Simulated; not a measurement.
Wavefunction ladder for C4H3BrS (`Brc1ccsc1`)

```csv
atom,x (Å),y (Å),z (Å)
Br1,-0.029,-2.108,1.770
C2,0.088,-0.743,0.489
C3,-0.678,0.446,0.563
C4,-0.411,1.275,-0.483
S5,0.755,0.612,-1.536
C6,0.912,-0.799,-0.593
H7,-1.384,0.661,1.353
H8,-0.841,2.244,-0.688
H9,1.590,-1.589,-0.874
```

Total charge 0; spin multiplicity 1. Correlated methods include outer-core shells of Br, which these sets cover unevenly. Scalar relativity is left out up to krypton. The structure was optimised at the PBE0-D4/def2-TZVP level. Frozen core, restricted reference.

| basis | HF (Eh) | MP2 corr. | CCSD corr. | (T) | CCSD(T) total |
| --- | --- | --- | --- | --- | --- |
| def2-SVP | -3122.57996 | -0.88517 | -0.91155 | -0.03676 | -3123.52827 |
| def2-TZVPP | -3123.20938 | -1.08337 | -1.10199 | -0.05765 | -3124.36902 |
| def2-QZVPP | -3123.27622 | -1.45595 | – | – | – |

Wall times of runs on this molecule (9 atoms): PBE0-D4/def2-SVP single point, 1.6 s; CCSD(T)/def2-TZVPP single point, 5.6 min. They ran on 4 threads of Arm Neoverse V1. The hosts were shared, so the times are rough. The program was a development build.
